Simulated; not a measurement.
Program: an electronic-structure code.

Input:

```yaml
crystal:
  periodic: [false, false, false]
  atoms:
    - { symbol: P, position_ang: [-2.152641, 0.95261, -0.069712] }
    - { symbol: Si, position_ang: [0.03536, 0.579494, 0.374769] }
    - { symbol: C, position_ang: [0.783695, -1.113727, 0.600728] }
    - { symbol: "N", position_ang: [0.962265, -0.442172, -0.730244] }
    - { symbol: H, position_ang: [-2.171306, -0.155247, -0.990503] }
    - { symbol: H, position_ang: [-1.865706, 1.907252, -1.1143] }
    - { symbol: H, position_ang: [0.704273, 1.710578, 1.10059] }
    - { symbol: H, position_ang: [1.665965, -1.197089, 1.268409] }
    - { symbol: H, position_ang: [0.189659, -2.047695, 0.569131] }
    - { symbol: H, position_ang: [1.931536, -0.245105, -1.005766] }
basis:
  gaussian: { orbitals: def2-SVP }
hamiltonian:
  xc: revpbe
  dispersion: d4
neb:
  order_check: false
  images: 9
  f_tol: 0.05
  max_iterations: 8
  spring: 50.0
  final_atoms:
    - { symbol: P, position_ang: [-2.03348208, 0.44131432, -0.85915526] }
    - { symbol: Si, position_ang: [-0.02362248, 0.39949621, 0.17335739] }
    - { symbol: C, position_ang: [0.87330342, -1.20085416, 0.52017765] }
    - { symbol: "N", position_ang: [1.22889269, -0.47015656, -0.73621869] }
    - { symbol: H, position_ang: [-2.69985328, 0.93253318, 0.32420621] }
    - { symbol: H, position_ang: [-1.84082511, 1.77689331, -1.37415912] }
    - { symbol: H, position_ang: [0.37663239, 1.57894376, 1.01346849] }
    - { symbol: H, position_ang: [1.60514369, -1.20136486, 1.35415172] }
    - { symbol: H, position_ang: [0.40416317, -2.19057321, 0.35964705] }
    - { symbol: H, position_ang: [2.19274759, -0.117333, -0.77237345] }
  initial_path: idpp
  optimiser: quickmin
```

Command:

```bash
$ dft run input.yaml --threads 1 --pin off --max-ram 2048MiB --backend cpu --events-out ev --progress --plain --runs-dir out
```

Question: What happens when this is run?

Answer: The program refused the input.

```
Error: YAML parse error: error: line 37 column 14: unknown variant `quickmin`, expected one of quadratic_models, fire, lbfgs
  --> <input>:37:14
   |
35 |     - { symbol: H, position_ang: [2.19274759, -0.117333, -0.77237345] }
36 |   initial_path: idpp
37 |   optimiser: quickmin
   |              ^ unknown variant `quickmin`, expected one of quadratic_models, fire, lbfgs
```

Run time: the revPBE-D4/def2-SVP path search behind this (10 atoms in its input) lasted 0.03 s of wall time on one thread of Arm Neoverse V1. The host was shared, so the time is rough. The program was a development build.
